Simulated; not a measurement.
A nudged elastic band was laid between two geometries of C₂H₈OSi₂ (13 atoms, charge 0, multiplicity 1).

The calculation used RKS PBE-D4/def2-SVP.

```
movable images  : 7
climbing image  : yes
spring          : 5.0 eV/Å²
optimiser       : quadratic models (default)
start path      : through a guess of the saddle point
force threshold : 0.05 eV/Å
iteration limit : 60
end points      : relaxed
```

First end point:

```xyz
13
Properties=species:S:1:pos:R:3
C -1.690 0.186 0.731
Si 0.174 0.375 0.498
Si 1.193 -1.608 -0.269
C 0.434 1.692 -0.914
O -0.454 1.934 -1.713
H -2.157 0.167 -0.275
H -1.962 -0.740 1.274
H -2.102 1.054 1.283
H 0.897 0.836 1.741
H 2.649 -1.372 -0.572
H 0.508 -2.070 -1.528
H 1.088 -2.700 0.764
H 1.444 2.211 -1.005
```

Last end point:

```xyz
13
Properties=species:S:1:pos:R:3
C -1.732 0.130 0.893
Si 0.136 0.390 0.629
Si 1.193 -1.531 -0.280
C 0.943 1.525 -0.666
O 0.125 1.981 -1.598
H -2.234 -0.094 -0.070
H -1.922 -0.713 1.589
H -2.196 1.042 1.321
H 0.834 0.697 1.929
H 2.664 -1.587 0.027
H 1.005 -1.563 -1.775
H 0.538 -2.768 0.287
H 0.665 2.457 -2.271
```

(1) What changes between the two ends?

(2) What energy profile does the band end with?

(3) What is the geometry of the highest image?

The band took 22 iterations and about 8 core-minutes.

Answers

(1) Bonds broken: C4–H13. Bonds formed: O5–H13.

(2) The forces met the threshold. The highest image is number 4 of 0 to 8, 80.4 kcal/mol above the first end and 24.0 kcal/mol above the last; the last end lies 56.4 kcal/mol above the first. Neighbouring images differ by up to 1.9 eV, so the band resolves the path poorly. A vibrational analysis at the climbing image gives one clearly imaginary mode, 1802i cm⁻¹: a first-order saddle point. The orbitals stay closed-shell, which can raise the energy where a bond breaks towards radicals; this wasn't checked here.

```tsv
image	path coordinate (Å)	energy (kcal/mol)	C4–H13 (Å)	O5–H13 (Å)
0	0.00	0.0	1.14	2.05
1	0.44	0.1	1.14	2.04
2	0.88	3.9	1.13	1.96
3	1.32	36.4	1.12	1.61
4	1.76	80.4	1.30	1.14
5	2.23	60.0	1.73	0.98
6	2.69	56.5	1.88	0.99
7	3.16	56.4	1.88	0.99
8	3.62	56.4	1.88	0.99
```

(3) 
```xyz
13
Properties=species:S:1:pos:R:3:forces:R:3
C -1.656 0.210 0.738 0.00 0.00 0.00
Si 0.232 0.333 0.620 0.00 0.00 0.01
Si 1.207 -1.649 -0.215 0.00 0.00 0.00
C 0.714 1.647 -0.723 0.01 0.01 0.00
O -0.251 1.956 -1.597 -0.01 0.00 0.00
H -2.070 0.426 -0.270 0.00 0.00 0.00
H -2.006 -0.790 1.059 0.00 0.00 0.00
H -2.055 0.967 1.443 0.00 0.00 0.00
H 0.904 0.698 1.917 0.00 0.00 0.00
H 2.699 -1.513 -0.344 0.00 0.00 0.00
H 0.627 -1.959 -1.571 0.00 0.00 0.00
H 0.901 -2.802 0.706 0.00 0.00 0.00
H 0.774 2.442 -1.748 0.00 0.00 0.00
```

Time of the run: 4.5 min on 2 threads of Intel(R) Xeon(R) Platinum 8375C CPU @ 2.90GHz (Ice Lake), on a shared host, peak memory 0.17 GiB.
